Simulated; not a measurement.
Program: an electronic-structure code. Geometries: PBE0-D4/def2-TZVP. ΔE: electronic, gas phase. CCSD(T)/CBS adds triple-zeta CCSD(T) − MP2 to the extrapolated MP2 energy (def2 sets, frozen cores). Functionals use def2-TZVPP. For Ga outer-core shells are correlated without core-valence functions, which leaves a few kJ/mol of doubt a bond. Scalar relativity is left out up to krypton. Each species was taken in one conformer, which may not be the lowest.

Consider the formal exchange of groups at the Si–C bond: `[SiH3][SiH2][CH2][GaH2]` + `OCC=S` → `[SiH3][SiH2]CC=S` + `O[CH2][GaH2]`.

(1) Is it downhill or uphill in electronic energy at CCSD(T)/CBS, and by how much? (Estimate.)

(2) What do these levels give: PBE-D4, B2PLYP, PBE, r2SCAN, SCS-MP2/def2-TZVPP, CCSD/def2-TZVPP, CCSD(T)/def2-TZVPP, HF/def2-QZVPP, MP2/def2-QZVPP, SCS-MP2/def2-QZVPP, HF/CBS(def2), CCSD/CBS(def2)? (Best estimate.)

Largest T1 diagnostic among the species: 0.016.

## Answers

(1) The program gave: Uphill: ΔE = +49.4 kJ/mol.

(2) The calculation gave: PBE-D4 53.4, B2PLYP 49.1, PBE 55.9, r2SCAN 56.1, SCS-MP2/def2-TZVPP 46.2, CCSD/def2-TZVPP 49.0, CCSD(T)/def2-TZVPP 49.8, HF/def2-QZVPP 46.1, MP2/def2-QZVPP 49.0, SCS-MP2/def2-QZVPP 45.9, HF/CBS(def2) 46.1, CCSD/CBS(def2) 48.6 kJ/mol.

The D4 term adds −3.9 kJ/mol with B3LYP and −2.3 kJ/mol with PBE0; it sums over pairs of atoms, weighted by their polarisabilities, and B3LYP, whose exchange is more repulsive, gets the larger term.

B3LYP here is the variant with VWN-RPA as its local correlation; programs differ in this.

Wall-clock times of runs on species here (8 to 13 atoms): PBE-D4/def2-TZVPP single point (4 runs), 1.6 to 4.4 s each; MP2/def2-QZVPP single point (4 runs), 13 to 52 s each; PBE0-D4/def2-TZVP relaxation (4 runs), 20 to 70 s each; CCSD(T)/def2-TZVPP single point (4 runs), 33 s to 6 min each. They ran on 2 to 4 threads of Arm Neoverse V1 or Intel Xeon Platinum 8488C. The hosts were shared, so the times are rough. The program was a development build.
